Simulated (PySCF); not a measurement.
One of the candidates below gave these computed data.

All candidates are C5H4OS.

| technique | computed result |
| --- | --- |
| 13C NMR | chemical shifts (computed TMS as zero) by class: 208.5 (1 C), 150.3 (2 C), 135.9 (2 C) ppm [GIAO PBE0/pcSseg-1] |
| Valence photoelectron | vertical ionisation energy: 8.04 eV [ΔSCF CAM-B3LYP/def2-SVPD] |
| Rotational structure | rotational constants A, B, C: 5.965, 1.606, 1.265 GHz [PBE0-D3(BJ)/def2-SVP] |
| UV, strongest line | among the 10 lowest singlet transitions: S2 at 4.31 eV (287 nm, f = 0.429) [TDDFT CAM-B3LYP/def2-SVPD] |
| 1H NMR | chemical shifts (computed TMS as zero) by class: 7.13 (2 H), 6.93 (2 H) ppm [GIAO PBE0/pcSseg-1] |
| Polarisability | 89.5 au [CAM-B3LYP/def2-SVPD] |
| UV, first state | lowest singlet excitation: 2.54 eV (487 nm, f = 0.000) [TDDFT CAM-B3LYP/def2-SVPD] |
| Triplet | lowest triplet excitation (Tamm–Dancoff): 2.20 eV [TDA CAM-B3LYP/def2-SVPD] |

Electronic properties: PySCF, gas phase, density fitting. Levels stand in brackets. Isolated species at its PBE0-D3(BJ)/def2-SVP geometry, gas phase. NMR values are class means; diastereotopic atoms form classes of their own.

Question: Which candidate is it?
A. `O=Cc1ccsc1`
B. `O=c1ccscc1`
C. `S=c1ccocc1`

Answer: C. It is `S=c1ccocc1`. Numbering: `[S:1]=[c:2]1[cH:3][cH:4][o:5][cH:6][cH:7]1`. Its formula, C5H4OS, gives 4 degrees of unsaturation: 1 ring and 3 π bonds in the structure found (Kekulé form). 5 carbons fall into 3 classes; from least to most shielded: thiocarbonyl carbon [C2] (208.5 ppm), unsaturated ring CH carbon [C4/C6] (150.3 ppm, 2 C), unsaturated ring CH carbon [C3/C7] (135.9 ppm, 2 C). Hydrogen classes from least to most shielded: 2 H on 2 unsaturated ring CH carbons, C4/C6 (7.13 ppm), 2 H on 2 unsaturated ring CH carbons, C3/C7 (6.93 ppm). S1 is mainly HOMO→LUMO (weight 0.98); the largest Löwdin shares of the orbital it empties are 0.78 on the thiocarbonyl sulfur and 0.13 on the thiocarbonyl carbon, of the orbital it fills 0.29 on the thiocarbonyl sulfur, 0.24 on the thiocarbonyl carbon and 0.11 on each of 2 atoms of one kind (unsaturated ring CH carbon). The optimised geometry has point group C2v and is an asymmetric top.

The others, at the same levels:
- `O=Cc1ccsc1` fails: it has 5 carbon classes against 3; its computed 13C shifts are 185.4 (1 C), 146.0 (1 C), 139.9 (1 C), 134.0 (1 C), 133.6 (1 C) ppm and 1H shifts are 9.95 (1 H), 8.26 (1 H), 7.43 (1 H), 7.21 (1 H) ppm.
- `O=c1ccscc1` fails: its computed 13C shifts are 176.3 (1 C), 141.9 (2 C), 139.9 (2 C) ppm, lowest singlet excitation is 3.99 eV (310 nm, f = 0.000) (against 2.54 eV) and vertical ionisation energy is 8.97 eV (against 8.04 eV).

Each candidate is one conformer, not necessarily the lowest. The conformers computed, where there is a choice (atom-mapped SMILES and torsion angles):
- `[O:1]=[CH:2][c:3]1[cH:4][cH:5][s:6][cH:7]1`: O1–C2–C3–C4 179°

Wall times with 11 atoms in the input: PBE0/pcSseg-1 NMR shielding (3 runs), 14 to 22 s each; PBE0-D3(BJ)/def2-SVP geometry optimisation, 35 s; TDDFT CAM-B3LYP/def2-SVPD (2 runs), 1.7 to 1.8 min each. They ran on one thread (processor not recorded). Each time covers all that its run computed.
